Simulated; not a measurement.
The same redistribution along the group B, Al, Ga, In.

Program: an electronic-structure code. Geometries: PBE0-D4/def2-TZVP. ΔE: electronic, gas phase. CCSD(T)/CBS adds triple-zeta CCSD(T) − MP2 to the extrapolated MP2 energy (def2 sets, frozen cores). This one scheme is used for every species. def2 core potentials past Kr. For Ga, Ge, In outer-core shells are correlated without core-valence functions, which leaves a few kJ/mol of doubt a bond. Scalar relativity is left out up to krypton. Each species was taken in one conformer, which may not be the lowest.

(1) Order these by ΔE at CCSD(T)/CBS, lowest first. (An estimate is asked.)
A. `[CH3][Al]([CH3])[OH]` + `[OH][Ge][O][SiH3]` → `[CH3][Al]([OH])[OH]` + `[CH3][Ge][O][SiH3]`
B. `[CH3][In]([CH3])[OH]` + `[OH][Ge][O][SiH3]` → `[CH3][In]([OH])[OH]` + `[CH3][Ge][O][SiH3]`
C. `CB(C)O` + `[OH][Ge][O][SiH3]` → `CB(O)O` + `[CH3][Ge][O][SiH3]`
D. `[CH3][Ga]([CH3])[OH]` + `[OH][Ge][O][SiH3]` → `[CH3][Ga]([OH])[OH]` + `[CH3][Ge][O][SiH3]`

Largest T1 diagnostic: 0.016, for `[CH3][In]([OH])[OH]`.

Results:

(1) A (-25.8 kJ/mol), C (-2.2 kJ/mol), D (+43.1 kJ/mol), B (+62.0 kJ/mol).

Wall-clock times of runs on species here (8 to 11 atoms): PBE0-D4/def2-TZVP relaxation (10 runs), 9 s to 1.9 min each; PBE0-D4/def2-TZVP vibrational analysis (10 runs), 60 s to 7.9 min each. They ran on 2 to 4 threads of Arm Neoverse V1 or Intel Xeon Platinum 8488C (where recorded). Some hosts were shared, and the program was a development build.
